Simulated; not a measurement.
```xyz
19

C     0.4138   -0.6470    2.6042
Ga    0.0158    0.5819    1.1094
Si   -1.1378    2.6880    1.4202
Ge    0.6242   -0.0902   -1.1690
C     1.9151   -1.5779   -1.2560
Si   -1.3723   -0.7131   -2.3187
H     1.4344   -1.0299    2.5316
H     0.2712   -0.1829    3.5805
H    -0.2584   -1.5087    2.5332
H    -1.8088    2.8202    2.7449
H    -2.1688    2.8973    0.3641
H    -0.1573    3.8075    1.3042
H     1.2079    1.1105   -1.9533
H     2.1153   -1.8485   -2.2934
H     1.5162   -2.4500   -0.7364
H     2.8543   -1.2903   -0.7819
H    -2.3288    0.4267   -2.3584
H    -2.0374   -1.8429   -1.6095
H    -1.0987   -1.1506   -3.7159
```

Charge 0, multiplicity 1.

(1) List the PBE/def2-TZVPP orbital energies in eV. (Estimate.)

Answers

(1) Computed: Occupied: -10803.95, -10093.57, -1779.43, -1779.25, -1337.34, -1233.50, -1190.76, -1190.75, -1190.74, -1093.22, -1093.12, -1093.10, -268.81, -268.64, -161.89, -143.22, -137.20, -137.04, -113.34, -113.32, -113.31, -97.87, -97.57, -97.52, -93.93, -93.92, -93.91, -93.76, -93.76, -93.75, -29.16, -29.14, -29.12, -29.10, -29.09, -19.88, -19.76, -19.73, -19.65, -19.56, -17.21, -16.81, -13.67, -13.05, -12.02, -10.10, -9.93, -9.77, -9.74, -9.56, -8.49, -8.42, -8.31, -8.25, -7.62, -6.94, -6.42, -5.77. Lowest empty: -2.74, -0.77, -0.64, -0.15, 0.00, 0.19, 0.27, 0.56.
